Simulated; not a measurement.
Species: Lr V. Configuration: [Xe] 4f14 5d10 5f13.5 6s1.5 6p6 (fractional occupations, a model configuration).

Method: scalar-relativistic Kohn-Sham, PBE, spin-polarised, spherical densities, finite nucleus; open shells are filled with parallel spins first (spin-orbit coupling, left out, can overturn this in heavy ions); Fermi nuclear charge, rms radius 5.95 fm (estimated from 0.836 A^(1/3) + 0.57 fm); computed with a radial shooting solver on a logarithmic mesh with Libxc functionals.

Energy parts (eV):
total: -1020093.10
kinetic: 1268026.46
electron-nucleus: -2641221.49
Hartree: 368901.29
exchange-correlation: -15799.36

Orbitals (lengths in bohr, moments of r in powers of bohr; <r^-3> diverges for s and p1/2):
[
 {"orbital": "1s up", "occ.": "1", "eigenvalue (eV)": "-153792.1", "<r^-3>": "-", "<1/r>": "153.0"},
 {"orbital": "1s down", "occ.": "1", "eigenvalue (eV)": "-153792.0", "<r^-3>": "-", "<1/r>": "153.0"},
 {"orbital": "2s up", "occ.": "1", "eigenvalue (eV)": "-30127.84", "<r^-3>": "-", "<1/r>": "36.15"},
 {"orbital": "2s down", "occ.": "1", "eigenvalue (eV)": "-30127.81", "<r^-3>": "-", "<1/r>": "36.15"},
 {"orbital": "2p up", "occ.": "3", "eigenvalue (eV)": "-23874.09", "<r^-3>": "78120", "<1/r>": "27.99"},
 {"orbital": "2p down", "occ.": "3", "eigenvalue (eV)": "-23874.06", "<r^-3>": "78120", "<1/r>": "27.99"},
 {"orbital": "3s up", "occ.": "1", "eigenvalue (eV)": "-7903.220", "<r^-3>": "-", "<1/r>": "13.14"},
 {"orbital": "3s down", "occ.": "1", "eigenvalue (eV)": "-7903.106", "<r^-3>": "-", "<1/r>": "13.14"},
 {"orbital": "3p up", "occ.": "3", "eigenvalue (eV)": "-6209.921", "<r^-3>": "19830", "<1/r>": "10.90"},
 {"orbital": "3p down", "occ.": "3", "eigenvalue (eV)": "-6209.801", "<r^-3>": "19830", "<1/r>": "10.90"},
 {"orbital": "3d up", "occ.": "5", "eigenvalue (eV)": "-4991.590", "<r^-3>": "1956", "<1/r>": "9.952"},
 {"orbital": "3d down", "occ.": "5", "eigenvalue (eV)": "-4991.489", "<r^-3>": "1956", "<1/r>": "9.952"},
 {"orbital": "4s up", "occ.": "1", "eigenvalue (eV)": "-2172.089", "<r^-3>": "-", "<1/r>": "5.761"},
 {"orbital": "4s down", "occ.": "1", "eigenvalue (eV)": "-2171.992", "<r^-3>": "-", "<1/r>": "5.761"},
 {"orbital": "4p up", "occ.": "3", "eigenvalue (eV)": "-1621.749", "<r^-3>": "5529", "<1/r>": "4.889"},
 {"orbital": "4p down", "occ.": "3", "eigenvalue (eV)": "-1621.656", "<r^-3>": "5529", "<1/r>": "4.889"},
 {"orbital": "4d up", "occ.": "5", "eigenvalue (eV)": "-1157.340", "<r^-3>": "507.7", "<1/r>": "4.402"},
 {"orbital": "4d down", "occ.": "5", "eigenvalue (eV)": "-1157.236", "<r^-3>": "507.7", "<1/r>": "4.402"},
 {"orbital": "4f up", "occ.": "7", "eigenvalue (eV)": "-696.8921", "<r^-3>": "117.9", "<1/r>": "4.060"},
 {"orbital": "4f down", "occ.": "7", "eigenvalue (eV)": "-696.7593", "<r^-3>": "117.9", "<1/r>": "4.060"},
 {"orbital": "5s up", "occ.": "1", "eigenvalue (eV)": "-541.5568", "<r^-3>": "-", "<1/r>": "2.685"},
 {"orbital": "5s down", "occ.": "1", "eigenvalue (eV)": "-541.2367", "<r^-3>": "-", "<1/r>": "2.685"},
 {"orbital": "5p up", "occ.": "3", "eigenvalue (eV)": "-363.4738", "<r^-3>": "1463", "<1/r>": "2.260"},
 {"orbital": "5p down", "occ.": "3", "eigenvalue (eV)": "-363.0843", "<r^-3>": "1464", "<1/r>": "2.260"},
 {"orbital": "5d up", "occ.": "5", "eigenvalue (eV)": "-202.0698", "<r^-3>": "114.0", "<1/r>": "1.905"},
 {"orbital": "5d down", "occ.": "5", "eigenvalue (eV)": "-201.5852", "<r^-3>": "114.1", "<1/r>": "1.906"},
 {"orbital": "6s up", "occ.": "1", "eigenvalue (eV)": "-113.2774", "<r^-3>": "-", "<1/r>": "1.152"},
 {"orbital": "6s down", "occ.": "0.5", "eigenvalue (eV)": "-112.5924", "<r^-3>": "-", "<1/r>": "1.151"},
 {"orbital": "6p up", "occ.": "3", "eigenvalue (eV)": "-70.6967", "<r^-3>": "239.4", "<1/r>": "0.8959"},
 {"orbital": "6p down", "occ.": "3", "eigenvalue (eV)": "-70.1776", "<r^-3>": "237.3", "<1/r>": "0.8929"},
 {"orbital": "5f up", "occ.": "7", "eigenvalue (eV)": "-54.9359", "<r^-3>": "15.37", "<1/r>": "1.378"},
 {"orbital": "5f down", "occ.": "6.5", "eigenvalue (eV)": "-54.3449", "<r^-3>": "15.39", "<1/r>": "1.378"}
]

The highest occupied level is 5f down at -54.345 eV. The spin density at the nucleus is 2409 e/bohr^3 (1s 7, 2s 2, 3s -3, 4s 4, 5s -9, 6s 2408). Spin moment in Bohr magnetons: 1. Summed over all electrons, <r^2> = 43.18 bohr^2, which gives a Langevin (diamagnetic) susceptibility term of -34.2 x 10^-6 cm^3/mol. The electron density at the nucleus is 1.782e+07 e/bohr^3 (large components only). The density falls to 0.001 e/bohr^3 at r = 3.08 bohr.

Timing: the run behind this took 0.33 s on one thread (processor not recorded).
